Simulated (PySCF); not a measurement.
## Radial density of At (astatine, neutral)

TPSSh, [Xe] 4f14 5d10 6s2 6p4 7s1, high-spin 4P determinant (an excited configuration). All numbers are calculated (PySCF 2.14, scalar relativity by spin-free X2C-1e, in aug-cc-pVQZ-DK3 (10s9p7d4f2g, 118 functions)).

| r (bohr) | 4πr²ρ (e/bohr) | 4πr²(ρα − ρβ) |
| --- | --- | --- |
| 0.0120 | 119.3 | 0.0067 |
| 0.0202 | 104.9 | 0.0180 |
| 0.0339 | 142.9 | 0.0269 |
| 0.0570 | 154.0 | 0.0002 |
| 0.0959 | 132.0 | 0.0233 |
| 0.161 | 136.7 | 0.0163 |
| 0.271 | 94.65 | 0.0774 |
| 0.456 | 72.21 | 0.0021 |
| 0.768 | 29.61 | 0.1924 |
| 1.29 | 12.28 | 0.1987 |
| 2.17 | 3.871 | 1.1037 |
| 3.65 | 0.8032 | 0.4270 |
| 6.14 | 0.2148 | 0.2059 |
| 10.3 | 0.01114 | 0.0111 |

Densities and radii are taken from the X2C orbitals without a picture-change correction, which distorts them close to the nucleus.

Spin-orbit coupling is strong in this species (close to jj coupling), so the high-spin LS determinant is a model state, not a physical level. The outer electron is Rydberg-like, and this basis confines it to a smaller radius and binds it less than a complete one would.
